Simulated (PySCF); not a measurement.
A survey of $^{33}$S NMR shifts

Single conformer, rapidly exchanging positions averaged, non-relativistic Hamiltonian, isolated molecule. PBE0/pcSseg-1 with gauge-including orbitals; geometry from GFN2-xTB; PySCF 2.14.0 with density-fitted response routines.

Shieldings were converted by a linear fit to measured shifts: $^{33}$S: δ = 158.28 − 0.937σ (rms 33.3 ppm, 20 shifts vs sulfate, solution or neat liquid). Occasional misses reach two or three times the rms, and more in compound classes unlike the fitted ones.

(1) Give the $^{33}$S shifts of `CO[C@@H]1C=C(F)[C@H](C)S1(=O)=O`, `CC(=O)O[Si@@](C)(O)S`, `O=S(=O)(O)C1C[SiH2]C1`, `[SiH3]C(=C=S)c1ccncc1`.

(2) Order these by $^{33}$S shift, lowest first.
A. F[SiH2]S[Si@H](F)C(F)F
B. COC(CS(=O)(=O)Cl)OC
C. CC(=S)C(C)=C(C)C
D. P[SiH2][Si@@H](P)c1cccs1
E. CC[C@H]1CCCC1=S
F. N#Cc1nnsc1C#N

## Answers

(1) 
```csv
compound,environment,δ (ppm)
CO[C@@H]1C=C(F)[C@H](C)S1(=O)=O,sulfone sulfur,15
CC(=O)O[Si@@](C)(O)S,"sulfur bonded to Si, H",-509
O=S(=O)(O)C1C[SiH2]C1,sulfonyl sulfur,13
[SiH3]C(=C=S)c1ccncc1,thione sulfur,-70
```

(2) A (-507 ppm, sulfur bonded to 2 Si), D (-62 ppm, aromatic ring sulfur), B (4 ppm, sulfonyl sulfur), F (239 ppm, aromatic ring sulfur), E (519 ppm, thione sulfur), C (652 ppm, thione sulfur).

Timing: 10 timed runs behind this (PBE0/pcSseg-1 NMR shielding; inputs of 9 to 20 atoms) needed 16 s to 2.7 min of wall time each (median 52 s), on one thread of various AMD EPYC, Arm Neoverse and Intel Xeon processors (where recorded). Some hosts were shared with other jobs, which can slow a run.
